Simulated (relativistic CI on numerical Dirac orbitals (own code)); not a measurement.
Calculated at this level of theory: Dirac-Coulomb-Breit CI, separate exchange-only KLI orbitals for each configuration, model QED (radiative potential, 1s self-energy scaled to tabulated hydrogen-like ionisation energies), unscaled Slater integrals (own radial code, finite nucleus).

Configuration list (outside the closed core [Ne]): 3s2 3p2, 3s2 3p 3d, 3s 3p3, 3s2 3d2, 3p4, 3s 3p2 3d, 3p2 3d2, 3s 3p 3d2, 3p3 3d, 3s2 3d 4s, 3s2 3d 4p, 3s2 3p 4s, 3s 3p 3d 4s, 3s2 3p 4p, 3p3 4s, 3s 3p 3d 4p, 3s2 3p 4d, 3p3 4p, 3s2 3p 4f, 3s 3p2 4s, 3p2 3d 4s, 3p2 3d 4p, 3s 3p2 4p, 3s 3p2 4d, 3s 3p2 4f, 3s2 4s2, 3s2 3p 5s, 3s2 4s 4p, 3s2 3p 5p, 3s2 3p 5d, 3s2 3p 5f, 3s2 4p2, 3s2 3p 5g, 3s 3p 4s2, 3s 3p 4s 4p, 3s 3p2 5s. Levels of other configurations are missing.

At this charge energies of transitions that change n are usually good to better than 1 %, and those within a shell (Δn = 0) to a few per cent.

Outline of the computed level scheme of Cf LXXXV. Lowest level of each configuration: 3s2 3p2 3P_0 at 0.00 eV; 3s 3p3 3P°_2 at 1705.36 eV; 3s2 3p 3d 3F°_2 at 1744.84 eV; 3s 3p2 3d 3D_1 at 2026.41 eV; 3p4 3P_2 at 3460.33 eV.

Some strong electric-dipole decays among the lowest 45 levels: 3s2 3p 3d 3D°_1 → 3s2 3p2 3P_0 (7.1e+13 s⁻¹); 3s 3p2 3d 3D_1 → 3s 3p3 1P°_1 (6.8e+13 s⁻¹); 3s2 3p 3d 3P°_1 → 3s2 3p2 3P_1 (6.1e+13 s⁻¹); 3s 3p3 1D°_2 → 3s2 3p2 1D_2 (5.9e+13 s⁻¹); 3s2 3p 3d 3P°_0 → 3s2 3p2 3P_1 (5.0e+13 s⁻¹); 3s 3p2 3d 3P_0 → 3s 3p3 1P°_1 (4.6e+13 s⁻¹); 3s 3p2 3d 3D_2 → 3s 3p3 3P°_2 (4.2e+13 s⁻¹); 3s 3p3 3P°_1 → 3s2 3p2 1D_2 (3.7e+13 s⁻¹).

LS names give the leading component of a level, which can be under half, so a name can repeat, a term be missing and a line seem to break the LS rules.

The calculation behind this took 3.5 s of wall time on one thread (processor not recorded).
